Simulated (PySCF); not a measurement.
**Electronic absorption of C5H5P3Si**

C5H5P3Si.
Bonds: C1–C2 (triple), C2–C3, C3–P4 (aromatic), P4–C5 (aromatic), C5–P6 (aromatic), P6–C7 (aromatic), C7–Si8, C7–P9 (aromatic), C3–P9 (aromatic). Hydrogens: H10 on C1; H11 on C5; H12, H13, H14 on Si8.

Method used: TDDFT wB97X-D/def2-SVPD, vertical, gas phase, core orbitals frozen in the response (PySCF 2.14.0, density-fitted response routines). Isolated species at its GFN2-xTB geometry, gas phase.

Q: List the vertical singlet excitations with oscillator strengths and describe the spectrum.

A: 

| state | E (eV) | E (hartree) | f | main configurations (H = HOMO, L = LUMO) |
| --- | --- | --- | --- | --- |
| S1 | 3.47 | 0.1276 | 0.0067 | H→L+1 (68%), H-3→L (28%) |
| S2 | 3.58 | 0.1317 | 0.0023 | H-1→L (90%) |
| S3 | 3.64 | 0.1339 | 0.020 | H-2→L (64%), H-1→L+1 (27%) |
| S4 | 3.75 | 0.1379 | 0.0001 | H-1→L+1 (42%), H-2→L+1 (34%), H-2→L (22%) |
| S5 | 3.82 | 0.1404 | 0.0010 | H-2→L+1 (64%), H-1→L+1 (22%), H-2→L (10%) |
| S6 | 3.84 | 0.1411 | 0.173 | H→L (88%) |
| S7 | 4.54 | 0.1669 | 0.229 | H-3→L (65%), H→L+1 (28%) |
| S8 | 4.60 | 0.1691 | 0.0011 | H-4→L (92%) |

Triplets, Tamm–Dancoff:

```csv
state,E (eV),λ (nm),"main configurations (H = HOMO, L = LUMO)"
T1,2.37,523.6,"H→L (80%), H-3→L+1 (12%)"
T2,2.96,418.2,H→L+1 (86%)
T3,3.02,410.6,"H-2→L (49%), H-1→L+1 (37%)"
```

The lowest singlet lies at 3.47 eV (357 nm, ultraviolet) and is weak; its leading configuration is HOMO→LUMO+1 (68%). The most intense listed level is S7 at 4.54 eV (273 nm, f = 0.229), 1.07 eV above S1. Löwdin shares by element: HOMO carbon 55% or more, phosphorus 13% or more (atoms not listed hold the other 32%); LUMO phosphorus 36% or more, carbon 28% or more (atoms not listed hold the other 36%). The oscillator strengths of these states sum to 0.433; summed over the whole spectrum of an exact calculation they would give the number of electrons, 94 (Thomas–Reiche–Kuhn). Of the 8 states listed, 3 reach f = 0.01 and 1 stays under 0.0005. Orbital energies (eV): HOMO-3 -9.54, HOMO-2 -9.44, HOMO-1 -9.36, HOMO -8.76, LUMO -1.43, LUMO+1 -1.23, LUMO+2 1.74. No computed singlet lies in the visible range (380 to 750 nm); the lowest, at 357 nm, stands 0.21 eV above its violet end (3.26 eV); a Tamm–Dancoff triplet lies at 524 nm, without intensity as long as spin–orbit coupling is left out. Only the lowest 8 singlets were computed, as vertical energies without vibronic structure.

Cost: the TDDFT wB97X-D/def2-SVPD run behind this (14 atoms in its input) needed 45 s of wall time on one thread of Arm Neoverse V2, with a peak memory of 1.1 GiB. The host was shared with other jobs.
